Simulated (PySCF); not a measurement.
Compound: n-GeSiSiGeH10.
Cartesian coordinates in Å at the PBE0-D3(BJ)/def2-SVP level; atoms count from 1:
```
atom  x, y, z in Å
Ge1    0.730    2.260    0.390
Si2   -0.915    0.711    1.147
Si3   -0.213   -1.471    0.660
Ge4    0.081   -1.714   -1.693
H5     2.078    1.967    1.076
H6     0.921    2.122   -1.132
H7     0.323    3.711    0.706
H8    -1.131    0.884    2.619
H9    -2.209    0.979    0.443
H10   -1.213   -2.473    1.146
H11    1.089   -1.736    1.352
H12    1.183   -0.758   -2.187
H13    0.482   -3.157   -2.054
H14   -1.227   -1.369   -2.429
```

The closed-shell ground state was solved at several levels (PySCF, density fitting, gas phase). Relativistic effects, spin–orbit coupling among them, are left out although an element past zinc is present.

```tsv
level	basis functions	total energy (Eh)	HOMO (eV)	LUMO (eV)	gap (eV)	dipole (D)
B3LYP/pcSseg-1 (pcSseg-2 on Ge)	224	-4739.2105	-7.71	-0.47	7.24	0.18
PBE0/pcSseg-1 (pcSseg-2 on Ge)	224	-4738.2773	-7.92	-0.29	7.63	0.09
CAM-B3LYP/def2-SVPD	204	-4738.5296	-9.07	0.45	9.52	0.26
```

Task: Estimate the row for PBE/pcSseg-1 (pcSseg-2 on Ge), a basis of 224 functions; the other rows only guide the guess.

Result: Total energy -4738.1191 Eh, HOMO -6.89 eV, LUMO -1.08 eV, gap 5.81 eV, dipole 0.10 D.

Task: Over all these levels, which gives the widest orbital gap and which the narrowest?

Result: CAM-B3LYP/def2-SVPD (range-separated hybrid) has the widest, 9.52 eV, and PBE/pcSseg-1 (pcSseg-2 on Ge) (GGA) the narrowest, 5.81 eV. Functional and basis both differ between the two, so the spread mixes both effects.

Task: In the pcSseg-1 (pcSseg-2 on Ge) basis, how does the gap go with the fixed share of exact exchange?

Result: PBE (0 %) 5.81 eV; B3LYP (20 %) 7.24 eV; PBE0 (25 %) 7.63 eV. Each rise in the share widens the gap here.

Task: How far do the dipole and the HOMO energy spread over the levels?

Result: The dipole runs from 0.09 to 0.26 D (mean 0.16 D) and the HOMO from -9.07 to -6.89 eV.

One conformer stands for the species.

Wall time of the runs with 14 atoms in the input: B3LYP/pcSseg-1 Ge:pcSseg-2 NMR shielding, 36 s; PBE/pcSseg-1 Ge:pcSseg-2 NMR shielding, 43 s; PBE0/pcSseg-1 Ge:pcSseg-2 NMR shielding, 50 s; TDDFT CAM-B3LYP/def2-SVPD, 65 s. They ran on one thread of Intel Xeon Platinum 8488C. This isn't a like-for-like benchmark. The hosts were shared, so the times are rough.
